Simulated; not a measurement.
All-electron atom: Xe in [Xe]. All-electron calculation, scalar-relativistic Kohn-Sham, XLYP, spin-polarised, spherical densities, finite nucleus; Fermi nuclear charge, rms radius 4.7859 fm. Program: a radial shooting solver on a logarithmic mesh with Libxc functionals.

X-ray form factor f0, the Fourier transform of the density (f0(0) = 54):

| sin(theta)/lambda (1/angstrom) | f0 (electrons) |
|---|---|
| 0.05 | 52.914 |
| 0.1 | 50.128 |
| 0.15 | 46.610 |
| 0.2 | 43.125 |
| 0.25 | 40.001 |
| 0.3 | 37.269 |
| 0.4 | 32.662 |
| 0.5 | 28.775 |
| 0.6 | 25.471 |
| 0.8 | 20.622 |
| 1 | 17.575 |
| 1.25 | 14.856 |
| 1.5 | 12.463 |
| 2 | 8.536 |

Cost: the calculation behind this took 0.28 s of wall time on one thread of AMD EPYC 7R43. The host was shared with other jobs.
